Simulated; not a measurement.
Reactions of CH₃F₂GaSe, SMILES `C[Se][Ga]([F])[F]`.

Isolated molecules relaxed with PBE0-D4/def2-TZVP; ΔE leaves out vibrations. CCSD(T)/CBS adds triple-zeta CCSD(T) − MP2 to the extrapolated MP2 energy (def2 sets, frozen cores). This one scheme is used for every species. DFT in def2-TZVPP. B3LYP here is the variant with VWN-RPA as its local correlation; programs differ in this. def2 core potentials past Kr. For As, Ga, Ge, I, Se outer-core shells are correlated without core-valence functions, which leaves a few kJ/mol of doubt a bond. Scalar relativity is left out up to krypton. One conformer a species, not always the lowest.

```json
{"reaction": "`C[Se][Ga]([F])[F]` + `[CH3][GeH3]` → `[CH3][GeH2][Se]C` + `[F][GaH][F]`", "MP2/CBS(def2) (eV)": "0.32", "HF/CBS(def2) (eV)": "0.39", "B3LYP-D4 (eV)": "0.36", "CCSD(T)/CBS(def2) (eV)": "0.36"}
{"reaction": "`C[Se][Ga]([F])[F]` + CH₃NH₂ → `C[NH][Ga]([F])[F]` + `C[SeH]`", "MP2/CBS(def2) (eV)": "0.64", "HF/CBS(def2) (eV)": "0.62", "B3LYP-D4 (eV)": "0.68", "CCSD(T)/CBS(def2) (eV)": "0.63"}
{"reaction": "`C[Se][Ga]([F])[F]` + `C=N[SiH2]N` → `C=N[SiH2]NC` + `[F][Ga]([F])[SeH]`", "MP2/CBS(def2) (eV)": "0.41", "HF/CBS(def2) (eV)": "0.28", "B3LYP-D4 (eV)": "0.33", "CCSD(T)/CBS(def2) (eV)": "0.36"}
{"reaction": "`C[Se][Ga]([F])[F]` + H–F → `[F][Ga]([F])[F]` + `C[SeH]`", "MP2/CBS(def2) (eV)": "0.53", "HF/CBS(def2) (eV)": "0.16", "B3LYP-D4 (eV)": "0.44", "CCSD(T)/CBS(def2) (eV)": "0.50"}
{"reaction": "`C[Se][Ga]([F])[F]` + HI → `[F][Ga]([F])[I]` + `C[SeH]`", "MP2/CBS(def2) (eV)": "-0.20", "HF/CBS(def2) (eV)": "-0.32", "B3LYP-D4 (eV)": "-0.15", "CCSD(T)/CBS(def2) (eV)": "-0.17"}
{"reaction": "`C[Se][Ga]([F])[F]` + `N=C=O` → `O=C=[N][Ga]([F])[F]` + `C[SeH]`", "MP2/CBS(def2) (eV)": "0.42", "HF/CBS(def2) (eV)": "0.15", "B3LYP-D4 (eV)": "0.46", "CCSD(T)/CBS(def2) (eV)": "0.41"}
{"reaction": "`C[Se][Ga]([F])[F]` + NH₃ → `[NH2][Ga]([F])[F]` + `C[SeH]`", "MP2/CBS(def2) (eV)": "0.67", "HF/CBS(def2) (eV)": "0.57", "B3LYP-D4 (eV)": "0.71", "CCSD(T)/CBS(def2) (eV)": "0.66"}
{"reaction": "`C[Se][Ga]([F])[F]` + PH₃ → `C[Se]P` + `[F][GaH][F]`", "MP2/CBS(def2) (eV)": "0.76", "HF/CBS(def2) (eV)": "0.81", "B3LYP-D4 (eV)": "0.77", "CCSD(T)/CBS(def2) (eV)": "0.79"}
{"reaction": "`C[Se][Ga]([F])[F]` + `C[AsH]C` → trimethylarsine + `[F][Ga]([F])[SeH]`", "MP2/CBS(def2) (eV)": "-0.32", "HF/CBS(def2) (eV)": "-0.26", "B3LYP-D4 (eV)": "-0.25", "CCSD(T)/CBS(def2) (eV)": "-0.30"}
```

Largest T1 diagnostic: 0.018, for `N=C=O`.

Wall-clock times of runs on species here (2 to 13 atoms): PBE0-D4/def2-TZVPP single point (22 runs), 0.15 to 8.5 s each on 2 to 4 threads; B3LYP-D4/def2-TZVPP single point (22 runs), 0.25 to 13 s each on 2 to 4 threads; PBE0-D4/def2-TZVP relaxation (22 runs), 0.76 to 59 s each on 2 to 4 threads; CCSD(T)/def2-TZVPP single point (22 runs), 0.25 s to 5 min each on 2 to 4 threads, plus one NVIDIA H100 GPU for 2 of the runs; PBE0-D4/def2-TZVP vibrational analysis (21 runs), 1.2 s to 7.1 min each on 2 to 4 threads. They ran on various AMD EPYC, Arm Neoverse and Intel Xeon processors (where recorded). Some hosts and some GPUs were shared, and the program was a development build.
